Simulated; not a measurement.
`[OH][Ge]([F])([F])[SH]` + CH₄ → `[CH3][Ge]([OH])([F])[F]` + H₂S  (formal exchange of groups at a Ge–S bond)

Isolated molecules relaxed with PBE0-D4/def2-TZVP; ΔE leaves out vibrations. CBS: MP2 limit from def2 TZ/QZ plus the TZ coupled-cluster correction, frozen cores. This one scheme is used for every species. Functionals use def2-TZVPP. For Ge outer-core shells are correlated without core-valence functions, which leaves a few kJ/mol of doubt a bond. Scalar relativity is left out up to krypton. Each species was taken in one conformer, which may not be the lowest.

`[OH][Ge]([F])([F])[SH]`:

```xyz
7

O     0.882    0.823   -0.846
Ge   -0.164   -0.377   -0.131
F    -1.050   -1.237   -1.321
F     0.854   -1.583    0.557
S    -1.572    0.517    1.256
H     1.703    0.445   -1.175
H    -0.652    1.411    1.659
```

CH₄:

Z-matrix (Å, degrees):
```
C
H 1 1.090
H 1 1.090 2 109.5
H 1 1.090 2 109.5 3 -120.0
H 1 1.090 2 109.5 3 120.0
```

`[CH3][Ge]([OH])([F])[F]`:

Z-matrix (Å, degrees):
```
C
Ge 1 1.911
H 1 1.089 2 109.3
H 1 1.090 2 109.4 3 -120.0
H 1 1.090 2 109.4 3 120.0
O 2 1.747 1 112.4 3 179.9
F 2 1.727 1 112.2 3 -57.7
F 2 1.727 1 112.3 3 57.5
H 6 0.961 2 113.6 1 -179.8
```

H₂S:

```xyz
3

S     0.081   -0.610   -0.069
H    -0.008    0.417   -0.926
H    -0.072    0.193    0.994
```

CCSD(T)/CBS gives +36.1 kJ/mol.

(1) Another level gave +38.6 kJ/mol. Which?
A. PBE/def2-TZVPP
B. SCS-MP2/def2-TZVPP
C. B97M-V/def2-TZVPP
D. RPA@PBE/def2-TZVPP

Largest T1 diagnostic among the species: 0.012.

Answers

(1) B. SCS-MP2/def2-TZVPP 38.6, PBE 43.3, B97M-V 47.3, RPA@PBE/def2-TZVPP 34.4 kJ/mol.

Leaving LDA and LC-ωPBE aside and taking each functional with its dispersion term where it has one, the values, not all of them listed here, spread over 9.1 kJ/mol, from CAM-B3LYP-D4 to B97M-V. LDA lies −4.7 kJ/mol from PBE without D4. At CCSD(T), def2-SVP lies +4.7 kJ/mol from the extrapolated value and def2-TZVPP +0.7 kJ/mol.

CCSD(T)/CBS has its own doubt, a few kJ/mol and more with outer-core shells, so smaller differences from it don't rank the levels.

Wall-clock times of runs on species here (3 to 9 atoms): PBE0-D4/def2-TZVPP single point (4 runs), 0.25 to 2.6 s each on 2 to 4 threads; LC-wPBE/def2-TZVPP single point, 2 s on 4 threads; B3LYP-D4/def2-TZVPP single point (4 runs), 0.25 to 3.9 s each on 2 to 4 threads; B97M-V/def2-TZVPP single point (4 runs), 0.55 to 6.5 s each on 2 to 4 threads; PBE0-D4/def2-TZVP relaxation (4 runs), 0.6 to 43 s each on 2 to 4 threads; CCSD(T)/def2-TZVPP single point (4 runs), 0.3 s to 2.4 min each on 2 to 4 threads. The processor was Arm Neoverse V2 (where recorded). Some hosts were shared, and the program was a development build.
